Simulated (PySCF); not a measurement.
Unrelated species, one level of theory. Level of theory: TDDFT PBE0/def2-SVPD, vertical, gas phase, core orbitals frozen in the response (PySCF 2.14.0, density-fitted response routines). Geometries: GFN2-xTB; one conformer of each isolated species. Triplets are in the Tamm–Dancoff approximation.

Question: Rank by computed lowest singlet excitation energy, highest first.
A. `CC(C)(CF)C(=O)F`
B. `CC[P@H](=O)C1CC1`
C. `CC(F)(F)OC1CC1`
D. `N1CCN[SiH]1O[SiH3]`
E. `NC(=O)[Si@H]1CCO1`
F. `C(/[C@]12[C@H]([C@H]1C2)CN)=N/[H]`

Answer: C (7.90 eV), B (7.17 eV), A (6.01 eV), D (5.81 eV), F (5.03 eV), E (4.39 eV).

```tsv
SMILES	S1 (eV)	HOMO (eV)	LUMO (eV)	α (au)	T1 (eV)	first f ≥ 0.01 (nm)	S1 mainly
CC(F)(F)OC1CC1	7.90	-8.17	0.87	64.0	7.76	144	H→L (86%)
CC[P@H](=O)C1CC1	7.17	-7.69	0.61	83.5	6.88	164	H→L (68%)
CC(C)(CF)C(=O)F	6.01	-9.11	-0.75	63.7	5.37	156	H→L (97%)
[SiH3]O[SiH]1NCCN1	5.81	-6.51	0.24	89.3	5.68	198	H→L (82%)
[H]/N=C\[C@@]12C[C@@H]1[C@@H]2CN	5.03	-6.71	-0.52	85.8	4.16	227	H-1→L (88%)
NC(=O)[Si@H]1CCO1	4.39	-7.13	-0.96	73.6	3.76	209	H→L (94%)
```

H and L stand for HOMO and LUMO.

Mean S1 by what the SMILES shows (count): single bonds only 6.86 eV (2); a double or triple bond but no aromatic ring 5.65 eV (4).

Run times: 6 timed runs behind this (TDDFT PBE0/def2-SVPD; inputs of 14 to 18 atoms) needed 31 s to 2.2 min of wall time each (median 44 s), on one thread of various Arm Neoverse and Intel Xeon processors (where recorded). Some hosts were shared with other jobs.
